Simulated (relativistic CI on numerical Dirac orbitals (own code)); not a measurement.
## Energy levels of Es⁶⁴⁺

Computed by Dirac-Coulomb-Breit CI, separate exchange-only KLI orbitals for each configuration, QED by a radiative potential, unscaled Slater integrals (own radial code, finite nucleus).

Configurations in the expansion (outside the closed core [Ar] 3d10): 4s²4p⁵, 4s²4p⁴4d, 4s4p⁶, 4s²4p⁴4f, 4s4p⁵4d, 4s4p⁵4f, 4s²4p³4d4f, 4s4p⁴4d², 4p⁶4d, 4p⁶4f, 4s4p⁴4f², 4s²4p⁴5s, 4p⁵4d4f, 4s²4p³4f5s, 4s²4p⁴5p, 4s4p⁴4d5s, 4p⁶5s, 4s²4p⁴5d, 4s4p⁵5s, 4s²4p⁴5f, 4s²4p⁴5g, 4s4p⁵5p, 4p⁵4f5s, 4s4p⁵5d, 4s²4p⁴6s, 4s4p⁵5f, 4s²4p⁴6p, 4s²4p³4d², 4s²4p²4d³, 4s²4p²4d²4f, 4s4p³4d³, 4s4p³4d²4f, 4s²4p²4d²5s, 4p⁵4d², 4p⁴4d³, 4p⁴4d²4f, 4p⁴4d²5s, 4p⁵4d5s, 4p⁴4d4f5s, 4p⁴4d5s², 4s²4p³5s², 4s²4p²4d5s², 4s²4p²4f5s², 4s4p³4d5s², 4s4p³4f5s². Double excitations out of closed p, d and f shells are left out; levels of such configurations are missing from the list, as are those of other unlisted configurations, and high levels can miss mixing partners. These lack a partner that the ground configuration has and come out too high: 4s²4p⁴5p, 4s²4p⁴5d, 4s4p⁵5s, 4s²4p⁴5f, 4s²4p⁴5g.

The lowest level is 4s²4p⁵ ²P°3/2, with 99 % of that term; Hund's rules for 4s²4p⁵ give ²P° with J = 3/2, in agreement.

```
No.  Configuration  Term     J   E (Ry)   %  Next component (%)  Lifetime (s)
  1         4s²4p⁵   ²P°   3/2   0.0000  99                                  
  2       4s²4p⁴4d    ⁴D   3/2  17.7725  34               33 ²D      1.07e-10
  3       4s²4p⁴4d    ⁴D   5/2  18.1607  34               26 ²F      4.77e-11
  4       4s²4p⁴4d    ⁴P   1/2  18.1855  52               26 ²P      1.18e-11
  5       4s²4p⁴4d    ²F   7/2  18.3096  37               29 ²G      7.22e-03
  6       4s²4p⁴4d    ²D   3/2  19.2929  65               18 ⁴F      8.51e-11
  7       4s²4p⁴4d    ²F   7/2  24.4713  49               41 ⁴D      2.60e-07
  8       4s²4p⁴4d    ⁴F   9/2  24.5795  67               32 ²G      2.80e-07
  9       4s²4p⁴4d    ²P   1/2  25.0709  61               22 ²S      2.34e-12
 10       4s²4p⁴4d    ²D   5/2  26.0545  56               21 ⁴P      1.84e-09
 11       4s²4p⁴4d    ²P   3/2  26.6740  43               33 ²D      5.76e-13
 12       4s²4p⁴4d    ²D   5/2  27.0516  60               17 ⁴D      3.99e-13
 13         4s²4p⁵   ²P°   1/2  33.5208  99     1 4s²4p³4d² ²P°      9.24e-10
 14      4s²4p³4d²   ⁴F°   3/2  36.3324  28              25 ²D°      1.74e-11
 15      4s²4p³4d²   ⁴F°   5/2  36.7396  23              23 ²F°      1.22e-11
 16      4s²4p³4d²   ⁴D°   1/2  36.7432  47              27 ²P°      7.00e-12
 17      4s²4p³4d²   ²G°   7/2  36.8335  25              21 ²F°      2.96e-11
 18      4s²4p³4d²   ²P°   3/2  37.9042  22              19 ²D°      1.48e-11
 19      4s²4p³4d²   ⁴G°   9/2  42.9470  32              17 ²G°      3.06e-11
 20      4s²4p³4d²   ²F°   7/2  43.1217  22              19 ⁴F°      8.71e-12
 21      4s²4p³4d²   ⁴D°   5/2  43.6105  26              22 ⁴P°      1.83e-11
 22      4s²4p³4d²   ²F°   5/2  43.6897  25              16 ⁴D°      2.05e-12
 23      4s²4p³4d²   ⁴D°   3/2  43.7052  33              17 ²D°      1.72e-12
 24      4s²4p³4d²   ⁴P°   1/2  43.7109  41              22 ²S°      1.68e-12
 25      4s²4p³4d²   ²H°  11/2  43.7968  40              32 ⁴G°      1.73e-10
 26      4s²4p³4d²   ²F°   7/2  43.9470  29              26 ²G°      3.24e-12
 27      4s²4p³4d²   ²G°   9/2  44.2960  26              17 ²H°      2.43e-12
 28      4s²4p³4d²   ²G°   7/2  44.5926  18              17 ⁴F°      8.10e-13
 29      4s²4p³4d²   ²D°   5/2  44.8104  23              22 ²F°      7.25e-13
 30      4s²4p³4d²   ²P°   3/2  45.0619  22              16 ⁴P°      5.42e-13
 31      4s²4p³4d²   ²F°   5/2  45.2360  29              19 ²D°      1.13e-12
 32      4s²4p³4d²   ⁴F°   3/2  45.4436  25              24 ²D°      7.94e-13
 33      4s²4p³4d²   ²P°   1/2  45.6936  38              29 ⁴D°      9.95e-13
 34       4s²4p⁴4f   ²F°   5/2  46.1729  40              36 ⁴F°      6.91e-13
 35       4s²4p⁴4f   ²D°   3/2  46.3643  36              32 ⁴D°      7.23e-13
 36       4s²4p⁴4f   ⁴D°   1/2  46.6895  53              26 ²P°      6.75e-13
 37       4s²4p⁴4f   ⁴F°   7/2  46.8587  36              17 ²G°      4.80e-13
 38          4s4p⁶    ²S   1/2  47.0254  87       5 4s²4p⁴4d ²S      1.51e-13
 39       4s²4p⁴4f   ⁴G°   9/2  47.5715  22              22 ²G°      2.97e-13
 40       4s²4p⁴4f   ²F°   5/2  47.9743  44              19 ⁴D°      5.24e-13
 41       4s²4p⁴4f   ⁴G°  11/2  48.0416  58              29 ²H°      3.93e-12
 42       4s²4p⁴4f   ²G°   9/2  48.1868  49              37 ⁴F°      1.55e-12
 43       4s²4p⁴4f   ²D°   3/2  48.7088  48              30 ²P°      1.68e-12
 44       4s²4p⁴4f   ²F°   7/2  48.7428  56              12 ²G°      1.71e-12
 45       4s²4p⁴4f   ²D°   5/2  48.9087  34              25 ²F°      1.47e-12
```

Energies count from the lowest computed level; ° marks odd parity; lifetimes are radiative, by E1, M1, E2, M2, E3 decay to levels of this space only.

The mean weight of the leading LS term, summed over parents, in these 45 levels is 42 %, and that of the leading jj configuration (from the same eigenvectors) 91 %, so jj coupling describes them better and the LS labels are nominal.

At this charge energies of transitions that change n are usually good to better than 1 %, and those within a shell (Δn = 0) to a few per cent.

LS names give the leading component of a level, which can be under half, so a name can repeat, a term be missing and a line seem to break the LS rules.

Run time: the run behind this took 22 s of wall time on one thread of Intel Xeon Platinum 8375C (Ice Lake). The host was shared, so the time is rough.
